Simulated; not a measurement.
Input (wB97X/def2-TZVPD):

Input:
```yaml
crystal:
  periodic: [false, false, false]
  atoms:
    - {symbol: Zn, position_ang: [-0.00000000, -0.00000000, -1.53611285]}
    - {symbol: I, position_ang: [0.00000000, 0.00000000, 0.86949784]}
basis:
  gaussian:
    orbitals: def2-TZVPD
hamiltonian:
  xc: {name: wB97X}
total_charge: 1
```

Output:

```
WARN dft: RAYON_NUM_THREADS=1 ignored (pool sized by the plan → 1); use --threads N
Functional definition: wB97X
integrals: 0.06 GiB planned
965 factors; their error is unknown
integrals: 0.09 GiB planned
198 factors; integrals over basis functions are off by at most 2.4e-4 eV
mean field: 0.49 GiB planned
mean field evaluation 1: about -56511.9682 eV, gradient 3.7e1 eV
mean field evaluation 2: about -56511.9829 eV, gradient 5.4e1 eV
mean field evaluation 4: about -56515.2771 eV, gradient 1.9e0 eV
mean field evaluation 8: about -56515.4870 eV, gradient 4.4e-1 eV
mean field evaluation 16: about -56515.4871 eV, gradient 1.7e-5 eV
mean field -56515.48714427 eV, -2076.9058449789 hartree, gradient 1.7e-5 eV, S^2 0.000000; 0 other end points of the search recorded, 0 dependent functions left out
reference -56515.48711649 eV, -2076.9058439579 hartree; 27, 27 occupied and 83, 83 virtual orbitals, 965 factors
Total energy: -56515.48711649 eV, -2076.9058439579 hartree
```
